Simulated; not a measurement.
# Counterpoise correction, worked out

The pair of F⁻ (SMILES [F-], atom 1) and C2H6O (SMILES COC, atoms 2–10), both closed shells, in one local arrangement (a lower one may exist), relaxed at PBE0-D4/def2-TZVPD:

F1  (0.128, 1.637, -3.133)
C2  (-0.242, -1.033, 1.101)
O3  (-0.342, -0.689, -0.237)
C4  (0.172, 0.611, -0.497)
H5  (0.805, -1.034, 1.451)
H6  (-0.653, -2.040, 1.233)
H7  (-0.804, -0.338, 1.750)
H8  (1.231, 0.656, -0.193)
H9  (0.087, 0.878, -1.581)
H10  (-0.381, 1.352, 0.105)
(Å)

Program: an electronic-structure code. Basis: def2-TZVPPD. Cores are frozen in the correlated methods.

CCSD(T) total energies in eV:

| system | geometry | basis functions | energy |
| --- | --- | --- | --- |
| pair | pair | all | -6926.59648 |
| F⁻ | as in the pair | all (partner as ghosts) | -2714.28100 |
| C2H6O | as in the pair | all (partner as ghosts) | -4211.87740 |
| F⁻ | as in the pair | its own | -2714.25079 |
| C2H6O | as in the pair | its own | -4211.87255 |
| F⁻ | free (PBE0-D4 minimum) | its own | -2714.25079 |
| C2H6O | free (PBE0-D4 minimum) | its own | -4211.92015 |

(1) Work out the interaction energy with and without the counterpoise correction, the superposition error, and the binding energy from the relaxed fragments.

T1 diagnostic: at most 0.023.

## Answers

(1) Without correction: -6926.59648 − (-2714.25079) − (-4211.87255) = -0.47314 eV.
With correction (each fragment in the whole basis): -6926.59648 − (-2714.28100) − (-4211.87740) = -0.43808 eV = -10.10 kcal/mol.
The superposition error is the difference, 0.03506 eV, 7 % of the uncorrected value: each fragment borrows its partner's functions.
Deformation from the free shapes: 0.00000 eV for F⁻ and 0.04760 eV for C2H6O.
Binding energy from relaxed fragments: -0.43808 + 0.00000 + 0.04760 = -0.39048 eV = -9.00 kcal/mol (electronic, without zero-point energy; negative means bound). For comparison, the corrected interaction energy by CCSD(T) at an estimated basis limit (MP2 extrapolated from triple and quadruple zeta, plus CCSD(T) − MP2 in triple zeta) is -0.470 eV; triple zeta with the correction binds less.

For scale, one of the runs: CCSD(T)/def2-TZVPPD, 256 basis functions, launched by `dft run in.yaml --threads 4 --pin off --events-out ev --progress --plain --max-ram 9574MiB`. Time: 3.3 min of wall clock on 4 CPU threads of an Arm Neoverse V1; the host was shared. Peak host memory: 6.2 GiB.
